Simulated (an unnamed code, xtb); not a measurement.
**Ranking isomers of CH5BFSi**

11 gas-phase structures of CH5BFSi, found in a search over its isomers (lower ones may exist). Each was relaxed with GFN2-xTB; where two conformers were screened, the lower at r2SCAN-D4/def2-SVP is listed:

A. a doublet given by its coordinates
B. `BC[SiH]F`, a doublet
C. `[CH2]B[SiH2]F`, a doublet
D. `B[CH][SiH2]F`, a doublet
E. `CB(F)[SiH2]`, a doublet
F. a doublet given by its coordinates
G. `FBC[SiH2]`, a doublet
H. `C[SiH]BF`, a doublet
I. `B[Si](C)F`, a doublet
J. `FB[CH][SiH3]`, a doublet
K. `CB[SiH]F`, a doublet

F (Å):

```yaml
atoms:
  - { symbol: C, position_ang: [-0.6080, 0.7150, -0.3248] }
  - { symbol: B, position_ang: [-0.1198, -0.2119, -1.4885] }
  - { symbol: F, position_ang: [-0.8478, -1.2931, -1.8122] }
  - { symbol: Si, position_ang: [0.4774, -0.3595, 0.7979] }
  - { symbol: H, position_ang: [-0.2811, 1.7488, -0.3487] }
  - { symbol: H, position_ang: [-1.6600, 0.6634, -0.0645] }
  - { symbol: H, position_ang: [0.8250, -0.0065, -2.1565] }
  - { symbol: H, position_ang: [-0.1770, -1.3570, 1.6260] }
  - { symbol: H, position_ang: [1.6899, 0.2398, 1.3319] }
```

Close contacts (Å): C1–B2 1.57, C1–Si4 1.90, B2–F3 1.34, B2–Si4 2.37, C1–H5 1.08, C1–H6 1.08, B2–H7 1.18, Si4–H8 1.45, Si4–H9 1.45.

A (Å):

```xyz
9

C     0.6175   -0.6718   -0.3152
B     0.6971    0.8988   -0.1633
F    -1.9633   -0.1742   -1.6223
Si   -1.1729   -0.0605   -0.2047
H     0.9172    1.3601    0.8972
H     0.8318    1.5771   -1.1158
H    -2.1978   -0.4484    0.7441
H     0.9101   -1.3078    0.5103
H     0.8346   -1.1455   -1.2657
```

Close contacts (Å): C1–B2 1.58, C1–Si4 1.90, B2–Si4 2.10, F3–Si4 1.63, C1–H8 1.08, C1–H9 1.08, B2–H5 1.18, B2–H6 1.18, Si4–H7 1.45.

**Question.** Make a reasoned guess at their ranking by r2SCAN-D4/def2-SVP single-point energy.

**Answer.** Calculated order at r2SCAN-D4/def2-SVP: G (0.000), E (0.019), F (0.175), H (0.266), I (0.355), J (0.383), K (0.463), B (0.591), A (0.691), D (0.856), C (1.081) eV. Less than 1 kcal/mol parts G and E; I and J, so the order within those pairs means little.

Energies above the lowest of each column, in eV; the last columns are at PBE0-D3(BJ)/def2-SVP geometries and were run for some of them only (a dash: not run or not comparable):

```json
{"structure": "G", "GFN2-xTB": "0.681", "HF/STO-3G": "0.263", "r2SCAN-D4/def2-SVP": "0.000", "PBE0-D3(BJ)/def2-SVP": "0.017", "CCSD(T)/def2-SVP + ΔMP2/def2-TZVPP": "0.000"}
{"structure": "E", "GFN2-xTB": "0.531", "HF/STO-3G": "0.536", "r2SCAN-D4/def2-SVP": "0.019", "PBE0-D3(BJ)/def2-SVP": "0.000", "CCSD(T)/def2-SVP + ΔMP2/def2-TZVPP": "0.085"}
{"structure": "F", "GFN2-xTB": "0.729", "HF/STO-3G": "0.727", "r2SCAN-D4/def2-SVP": "0.175", "PBE0-D3(BJ)/def2-SVP": "relaxes to G", "CCSD(T)/def2-SVP + ΔMP2/def2-TZVPP": "–"}
{"structure": "H", "GFN2-xTB": "0.573", "HF/STO-3G": "0.596", "r2SCAN-D4/def2-SVP": "0.266", "PBE0-D3(BJ)/def2-SVP": "0.231", "CCSD(T)/def2-SVP + ΔMP2/def2-TZVPP": "0.255"}
{"structure": "I", "GFN2-xTB": "0.086", "HF/STO-3G": "1.754", "r2SCAN-D4/def2-SVP": "0.355", "PBE0-D3(BJ)/def2-SVP": "0.361", "CCSD(T)/def2-SVP + ΔMP2/def2-TZVPP": "–"}
{"structure": "J", "GFN2-xTB": "1.014", "HF/STO-3G": "0.000", "r2SCAN-D4/def2-SVP": "0.383", "PBE0-D3(BJ)/def2-SVP": "–", "CCSD(T)/def2-SVP + ΔMP2/def2-TZVPP": "–"}
{"structure": "K", "GFN2-xTB": "0.000", "HF/STO-3G": "1.956", "r2SCAN-D4/def2-SVP": "0.463", "PBE0-D3(BJ)/def2-SVP": "–", "CCSD(T)/def2-SVP + ΔMP2/def2-TZVPP": "–"}
{"structure": "B", "GFN2-xTB": "0.574", "HF/STO-3G": "1.536", "r2SCAN-D4/def2-SVP": "0.591", "PBE0-D3(BJ)/def2-SVP": "–", "CCSD(T)/def2-SVP + ΔMP2/def2-TZVPP": "–"}
{"structure": "A", "GFN2-xTB": "0.500", "HF/STO-3G": "2.160", "r2SCAN-D4/def2-SVP": "0.691", "PBE0-D3(BJ)/def2-SVP": "–", "CCSD(T)/def2-SVP + ΔMP2/def2-TZVPP": "–"}
{"structure": "D", "GFN2-xTB": "0.657", "HF/STO-3G": "1.509", "r2SCAN-D4/def2-SVP": "0.856", "PBE0-D3(BJ)/def2-SVP": "–", "CCSD(T)/def2-SVP + ΔMP2/def2-TZVPP": "–"}
{"structure": "C", "GFN2-xTB": "0.865", "HF/STO-3G": "1.927", "r2SCAN-D4/def2-SVP": "1.081", "PBE0-D3(BJ)/def2-SVP": "–", "CCSD(T)/def2-SVP + ΔMP2/def2-TZVPP": "–"}
```

CCSD(T)/def2-SVP + ΔMP2/def2-TZVPP puts G lowest of those it was run on; GFN2-xTB picks K, HF/STO-3G picks J, PBE0-D3(BJ)/def2-SVP picks E. Flexible structures stand in one conformer each, not always the lowest. Frequencies (PBE0-D3(BJ)/def2-SVP) were run for E, G, H alone. Open shells are spin-unrestricted. ΔMP2 is the change of the MP2 energy from the smaller to the larger basis.

Over these structures GFN2-xTB departs from r2SCAN-D4/def2-SVP by 0.378 eV on average once a common shift is removed. The r2SCAN-D4/def2-SVP energy: about 2.2 s on a shared host (unnamed code).

Hardware for the timed runs behind this: 2 threads of Arm Neoverse V1. The machines were shared with other jobs. The unnamed code was a development build.
